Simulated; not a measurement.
Input (B2GP-PLYP/def2-TZVPD):

Input:
```yaml
crystal:
  periodic: [false, false, false]
  atoms:
    - {symbol: Si, position_ang: [-2.10721140, -0.49763058, 0.12374279]}
    - {symbol: C, position_ang: [-0.29625681, -0.23808058, 0.01016878]}
    - {symbol: N, position_ang: [0.56956833, -1.22625581, -0.09195486]}
    - {symbol: C, position_ang: [1.86105375, -0.74873783, -0.16037740]}
    - {symbol: C, position_ang: [2.11803163, 0.61954623, -0.11924613]}
    - {symbol: S, position_ang: [0.55117900, 1.30860654, 0.01830156]}
    - {symbol: H, position_ang: [-2.81337838, 0.81057804, 0.22862987]}
    - {symbol: H, position_ang: [-2.69759319, -1.19761141, -1.05611421]}
    - {symbol: H, position_ang: [-2.53468075, -1.29930873, 1.30914080]}
    - {symbol: H, position_ang: [2.64379817, -1.49711063, -0.24646803]}
basis:
  gaussian:
    orbitals: def2-TZVPD
hamiltonian:
  xc: {name: B2GP-PLYP}
total_charge: -1
magnetization: {spin_polarized: false}
correlation: {electrons: outside_noble_gas}
```

Output:

```
Functional definition: B2GP-PLYP
integrals: 0.71 GiB planned
1785 factors; integrals over basis functions are off by at most 1.1e-3 eV
0.47 GiB of the device are held for the grids
1.64 GiB of device memory are held for the factors and their scratch space
mean field: 1.95 GiB planned
mean field evaluation 1: about -23352.0072 eV, gradient 3.5e1 eV
mean field evaluation 2: about -23352.1717 eV, gradient 3.5e1 eV
mean field evaluation 4: about -23355.5588 eV, gradient 5.5e0 eV
mean field evaluation 8: about -23355.6680 eV, gradient 8.4e-1 eV
mean field evaluation 16: about -23355.6708 eV, gradient 1.7e-3 eV
mean field -23355.67082056 eV, -858.3050716134 hartree, gradient 6.4e-6 eV, S^2 0.000000; 0 other end points of the search recorded, 0 dependent functions left out
14 core orbitals not correlated
reference -23355.67097144 eV, -858.3050771581 hartree; 16, 16 occupied and 243, 243 virtual orbitals, 1785 factors
second order -31.31849509 eV of doubles, -0.00000000 eV of singles
Total energy: -23366.94562967 eV, -858.7194132059 hartree
```
